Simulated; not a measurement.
`N[SiH2][GaH2]` + `C=C(C)[SiH3]` → `C[SiH](N)[GaH2]` + `C=C[SiH3]` at 298.15 K and 1 bar (redistribution).

Gas-phase electronic energies from the program, PBE0-D4/def2-TZVP geometries. CCSD(T)/CBS is the MP2 limit (def2-TZVPP, def2-QZVPP) plus CCSD(T) − MP2 in def2-TZVPP, frozen cores. For Ga outer-core shells are correlated without core-valence functions, which leaves a few kJ/mol of doubt a bond. Scalar relativity is left out up to krypton. Each species was taken in one conformer, which may not be the lowest.

```
          species  CCSD(T)/CBS energy (Eh)  H − E (kJ/mol)  S (J/(mol·K))
  `N[SiH2][GaH2]`              -2271.33200           167.1          338.0
   `C=C(C)[SiH3]`               -408.02495           268.0          318.7
`C[SiH](N)[GaH2]`              -2310.60928           247.5          375.4
      `C=C[SiH3]`               -368.76077           190.7          286.4
```

H − E and S are ideal-gas, rigid-rotor, harmonic terms from PBE0-D4/def2-TZVP, for one conformer and one mirror image of each species. 1 Eh = 2625.50 kJ/mol, R = 8.31446 J/(mol·K).

Question: By hand: ΔE, ΔH, ΔS and ΔG.

Answer: ΔE = (-2310.60928) + (-368.76077) − (-2271.33200) − (-408.02495) = -0.01310 Eh = -34.4 kJ/mol. Δ(H − E) = 247.5 + 190.7 − 167.1 − 268.0 = 3.1, so ΔH = -31.3 kJ/mol. ΔS = 375.4 + 286.4 − 338.0 − 318.7 = 5.1 J/(mol·K). ΔG = -31.3 − 298.15 × (5.1)/1000 = -32.8 kJ/mol.

Question: By hand: the equilibrium constant, and the temperature at which ΔG would vanish if ΔH and ΔS stayed fixed.

Answer: log₁₀ K = −ΔG/(RT ln 10) = 5.7. ΔH and −TΔS have one sign here, so there is no such temperature.

The number of gas molecules stays the same, so ΔS is small and ΔH decides. A doubt of 5 kJ/mol in ΔE shifts log₁₀ K by 0.9 here. Other conformers and mirror images would add mixing entropy, several J/(mol·K) or more a flexible species. These are equilibria of isolated gas molecules and say nothing of rates. Largest T1 diagnostic: 0.012 (customary marks: 0.02 for closed shells, 0.045 for open ones).

ΔS is within the doubt of such terms, so its sign, and with it that verdict, could turn.

Wall times of runs on species here (9 to 12 atoms): PBE0-D4/def2-TZVPP single point (4 runs), 1.9 to 4.2 s each; MP2/def2-QZVPP single point (4 runs), 12 to 30 s each; PBE0-D4/def2-TZVP relaxation (4 runs), 13 to 64 s each; PBE0-D4/def2-TZVP vibrational analysis (4 runs), 65 s to 3 min each; CCSD(T)/def2-TZVPP single point (4 runs), 19 s to 3.9 min each. They ran on 2 to 4 threads of various Arm Neoverse and Intel Xeon processors (where recorded). Some hosts were shared, and the program was a development build.
